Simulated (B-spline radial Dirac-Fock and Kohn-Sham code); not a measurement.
2s emission of Th⁷⁺

System: the Th⁷⁺ ion, [Xe] 4f14 5d10 6s2 6p3.

Level of theory: one-electron (LDA, Dirac) transition rates at Dirac-Fock energies; a radial atomic solver.

| line | multipole | energy (eV) | width (meV) | share (%) |
| --- | --- | --- | --- | --- |
| L1-L2 | E1 | 785.0 | 0.280 | 0.0128 |
| L1-L3 | E1 | 4177.6 | 107 | 4.89 |
| Lβ4 | E1 | 15640.6 | 759 | 34.6 |
| Lβ3 | E1 | 16424.6 | 699 | 31.9 |
| L1-M4 | E2 | 16985.1 | 33.5 | 1.53 |
| L1-M5 | E2 | 17143.8 | 50.0 | 2.28 |
| Lγ2 | E1 | 19301.4 | 203 | 9.25 |
| Lγ3 | E1 | 19505.2 | 211 | 9.64 |
| L1-N4 | E2 | 19759.9 | 5.47 | 0.250 |
| L1-N5 | E2 | 19797.6 | 8.77 | 0.400 |
| L1-O2 | E1 | – | 48.6 | 2.22 |
| Lγ4 | E1 | 20291.5 | 51.6 | 2.35 |
| L1-O4 | E2 | 20387.1 | 0.985 | 0.0450 |
| L1-O5 | E2 | 20394.1 | 1.60 | 0.0732 |
| L1-P2 | E1 | 20464.3 | 5.52 | 0.252 |
| L1-P3 | E1 | 20474.5 | 6.09 | 0.278 |

The listed lines hold 100.0 % of the radiative rate. A dash stands for an energy that rests on an unreliable hole state. The radiative width is 2.19 eV in the length form and 2.21 eV in the velocity form; the two differ because the transition energies are not eigenvalue differences of the potential that gave the orbitals.

Values without a named source are computed, but for edge energies of neutral atoms, which are taken from tables.
